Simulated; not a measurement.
Saddle point of C₃H₁₈N₂Si₃, closed shell (C₃H₁₅NSi₃ (C[Si](C)(C)N([SiH3])[SiH3]) + NH₃ → C₂H₁₄N₂Si₃ (C[Si](C)(N)N([SiH3])[SiH3]) + CH₄; bonds formed: Si1–N9, C2–H8; bonds broken: Si1–C2, H8–N9), PBE0-D4/def2-TZVP structure:

```json
{"atom": "Si1", "x (Å)": "-0.2324", "y (Å)": "-0.2331", "z (Å)": "0.2310"}
{"atom": "C2", "x (Å)": "-0.8066", "y (Å)": "-1.9548", "z (Å)": "1.8350"}
{"atom": "C3", "x (Å)": "-0.4529", "y (Å)": "0.9100", "z (Å)": "1.6979"}
{"atom": "C4", "x (Å)": "-1.6407", "y (Å)": "-0.9595", "z (Å)": "-0.7642"}
{"atom": "N5", "x (Å)": "0.5119", "y (Å)": "0.9223", "z (Å)": "-0.9652"}
{"atom": "Si6", "x (Å)": "-0.1532", "y (Å)": "1.3116", "z (Å)": "-2.5052"}
{"atom": "Si7", "x (Å)": "1.8862", "y (Å)": "1.8541", "z (Å)": "-0.5003"}
{"atom": "H8", "x (Å)": "0.5306", "y (Å)": "-1.9380", "z (Å)": "0.9711"}
{"atom": "N9", "x (Å)": "1.2503", "y (Å)": "-1.3872", "z (Å)": "0.2782"}
{"atom": "H10", "x (Å)": "-1.8443", "y (Å)": "-1.6117", "z (Å)": "1.8697"}
{"atom": "H11", "x (Å)": "-0.8731", "y (Å)": "-3.0393", "z (Å)": "1.6536"}
{"atom": "H12", "x (Å)": "-0.4026", "y (Å)": "-1.8261", "z (Å)": "2.8474"}
{"atom": "H13", "x (Å)": "-1.3765", "y (Å)": "0.6749", "z (Å)": "2.2273"}
{"atom": "H14", "x (Å)": "0.3609", "y (Å)": "0.7767", "z (Å)": "2.4159"}
{"atom": "H15", "x (Å)": "-0.4707", "y (Å)": "1.9590", "z (Å)": "1.3924"}
{"atom": "H16", "x (Å)": "-2.5718", "y (Å)": "-0.8177", "z (Å)": "-0.2115"}
{"atom": "H17", "x (Å)": "-1.5047", "y (Å)": "-2.0382", "z (Å)": "-0.8692"}
{"atom": "H18", "x (Å)": "-1.7758", "y (Å)": "-0.5347", "z (Å)": "-1.7607"}
{"atom": "H19", "x (Å)": "-1.5590", "y (Å)": "1.7984", "z (Å)": "-2.4312"}
{"atom": "H20", "x (Å)": "-0.1347", "y (Å)": "0.1616", "z (Å)": "-3.4545"}
{"atom": "H21", "x (Å)": "0.6755", "y (Å)": "2.4036", "z (Å)": "-3.0931"}
{"atom": "H22", "x (Å)": "1.5728", "y (Å)": "3.2758", "z (Å)": "-0.1852"}
{"atom": "H23", "x (Å)": "2.4768", "y (Å)": "1.2519", "z (Å)": "0.7334"}
{"atom": "H24", "x (Å)": "2.9468", "y (Å)": "1.8443", "z (Å)": "-1.5455"}
{"atom": "H25", "x (Å)": "1.5183", "y (Å)": "-1.7915", "z (Å)": "-0.6121"}
{"atom": "H26", "x (Å)": "2.0686", "y (Å)": "-1.0127", "z (Å)": "0.7449"}
```

Energies are electronic, without zero-point energy. Barriers and step energies count from the start structure reached by relaxing down the imaginary mode; all methods use the PBE0-D4 structures, on which another method's saddle can fall below an end. Basis: def2-TZVPP, with def2-QZVPP for the basis limit; cores frozen in the correlated methods. B3LYP uses VWN-RPA correlation. Extrapolation: Hartree–Fock as exp(−7.88 √X), correlation as X^−2.97.

```tsv
method	barrier (eV)	step energy (eV)
SPW92	1.741	-0.562
PBE-D4	2.112	-0.574
BLYP-D4	2.299	-0.637
r2SCAN-D4	2.255	-0.644
B97M-V	2.416	-0.660
PBE0-D4	2.266	-0.604
B3LYP-D4	2.426	-0.661
r2SCAN0-D4	2.350	-0.656
BHLYP-D4	2.622	-0.701
CAM-B3LYP-D4	?	-0.685
wB97X-V	2.465	-0.631
wB97M-V	?	-0.625
B2PLYP	?	-0.710
PBE-QIDH	2.363	-0.656
RPA on PBE	2.443	-0.610
HF	3.170	-0.870
MP2	2.366	-0.632
CCSD	2.563	-0.659
CCSD(T)	2.438	-0.628
```

Problem. Fill in the withheld barriers. (An estimate is asked for; the value comes from the calculation.)

Solution. Computed: CAM-B3LYP-D4 2.479; wB97M-V 2.376; B2PLYP 2.483 eV. Each is the energy of the saddle less that of the start structure, by the same method.

For comparison, the barrier by CCSD(T) at an estimated basis limit (MP2 extrapolated from triple and quadruple zeta, plus CCSD(T) − MP2 in triple zeta) is 2.438 eV.

The T1 diagnostic stays at or below 0.011.

For scale, one of the runs: CCSD(T)/def2-TZVPP, 533 basis functions, launched by `dft run in.yaml --threads 4 --pin off --events-out ev --progress --plain --max-ram 66560MiB --backend cuda --devices 0, --max-vram 37GiB`. Time: 69 s of wall clock on 4 CPU threads of an AMD EPYC 7R13 and a share of one NVIDIA H100; the host was shared. Peak host memory: 2.8 GiB.
